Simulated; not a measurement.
Ce4+, configuration [Kr] 4d9 5s2 5p6 6p1 (not the ground configuration). Calculated with a radial shooting solver on a logarithmic mesh with Libxc functionals: scalar-relativistic Kohn-Sham, PBE, spin-polarised, spherical densities, point nucleus; open shells are filled with parallel spins first (spin-orbit coupling, left out, can overturn this in heavy ions).

Radial electron density D(r) = 4 pi r^2 rho(r):

r (bohr)   D(r) (e/bohr)    spin D(r)
0.0008651          2.170  -0.00000101
0.001163           3.582  -0.00000157
0.001576           5.920  -0.00000229
0.002119           9.500  -0.00000283
0.002849           14.91  -0.00000202
0.003831           22.74   0.00000383
0.005192           33.67    0.0000263
0.006981           46.78    0.0000938
0.009385           60.63     0.000280
0.01262            71.84     0.000762
0.0171             76.38      0.00197
0.02299            72.78      0.00470
0.03091            67.33       0.0107
0.04189            71.86       0.0250
0.05632            89.00       0.0589
0.07573            100.3        0.141
0.1018             88.12        0.310
0.138              73.23        0.531
0.1855             82.85        0.549
0.2494             80.54        0.183
0.3353             45.66       0.0388
0.4545             30.94        0.926
0.611              35.03         1.76
0.8215             21.64         1.32
1.104              10.87        0.581
1.497              7.994        0.131
2.012              3.434       0.0167
2.706             0.9012        0.340
3.667             0.4237        0.397
4.93              0.1105        0.110
6.628           0.007134      0.00713

D(r) has 4 maxima, at r = 0.0171, 0.0757, 0.214, 0.582 bohr, and minima at 0.0330, 0.140, 0.437 bohr, inside which lie 1.96, 11.11, 29.01 electrons.

The calculation behind this needed 0.21 s of wall time on one thread (processor not recorded).
